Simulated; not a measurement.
Input (SVWN5/def2-TZVPD):

Input:
```yaml
crystal:
  periodic: [false, false, false]
  atoms:
    - {symbol: Bi, position_ang: [0.11208710, -0.62633752, 0.77367491]}
    - {symbol: I, position_ang: [2.05489889, 0.86234499, -0.61513851]}
    - {symbol: I, position_ang: [-2.23043152, 0.11852320, -0.59646559]}
basis:
  gaussian:
    orbitals: def2-TZVPD
hamiltonian:
  xc: {name: SVWN5}
total_charge: -1
```

Output:

```
WARN dft: RAYON_NUM_THREADS=1 ignored (pool sized by the plan → 1); use --threads N
Functional definition: SVWN5
integrals: 0.10 GiB planned
1201 factors; their error is unknown
mean field: 0.66 GiB planned
mean field evaluation 1: about -22017.3114 eV, gradient 2.1e1 eV
mean field evaluation 2: about -22016.2658 eV, gradient 3.2e1 eV
mean field evaluation 4: about -22017.9469 eV, gradient 1.7e0 eV
mean field evaluation 8: about -22017.9535 eV, gradient 3.9e-2 eV
mean field evaluation 16: about -22017.9374 eV, gradient 6.8e-5 eV
mean field evaluation 32: about -22015.5511 eV, gradient 1.9e0 eV
mean field -22017.93744887 eV, -809.1442769520 hartree, gradient 2.3e-5 eV, S^2 0.000000; 6 other end points of the search recorded, 0 dependent functions left out
reference -22017.93750057 eV, -809.1442788519 hartree; 37, 37 occupied and 137, 137 virtual orbitals, 1201 factors
Total energy: -22017.93750057 eV, -809.1442788519 hartree
```
